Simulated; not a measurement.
`C=C[SiH](O)Cl` + `N[Si]Cl` → `C=C[SiH](N)Cl` + `O[Si]Cl`  (redistribution)

Calculated with an electronic-structure code (gas phase, PBE0-D4/def2-TZVP geometries, no zero-point term in ΔE). CCSD(T)/CBS is the MP2 limit (def2-TZVPP, def2-QZVPP) plus CCSD(T) − MP2 in def2-TZVPP, frozen cores. This one scheme is used for every species. One conformer a species, not always the lowest.

```tsv
species	CCSD/def2-TZVPP energy (Eh)
`C=C[SiH](O)Cl`	-903.04055
`N[Si]Cl`	-804.68897
`C=C[SiH](N)Cl`	-883.16410
`O[Si]Cl`	-824.56245
```

(1) Work out ΔE.

Largest T1 diagnostic among the species: 0.014.

Answers

(1) ΔE = (-883.16410) + (-824.56245) − (-903.04055) − (-804.68897) = 0.00297 Eh = +7.8 kJ/mol. CCSD(T)/CBS gives +6.8 kJ/mol.

In def2-TZVPP, CCSD(T) changes the Hartree–Fock value by −3.9 kJ/mol (the triples alone add −0.5 kJ/mol) and MP2 changes it by −4.4 kJ/mol. At CCSD(T), def2-SVP lies +3.3 kJ/mol from the extrapolated value and def2-TZVPP +0.5 kJ/mol. Leaving LDA and LC-ωPBE aside and taking each functional with its dispersion term where it has one, the values, not all of them listed here, spread over 4.8 kJ/mol, from BLYP-D4 to r2SCANh-D4.

Wall times of runs on species here (4 to 11 atoms): BLYP-D4/def2-TZVPP single point (4 runs), 0.85 to 2.7 s each on 2 to 4 threads; CCSD(T)/def2-QZVPP single point (2 runs), 39 s to 6.5 min each on 2 threads. The processor wasn't recorded. The program was a development build.
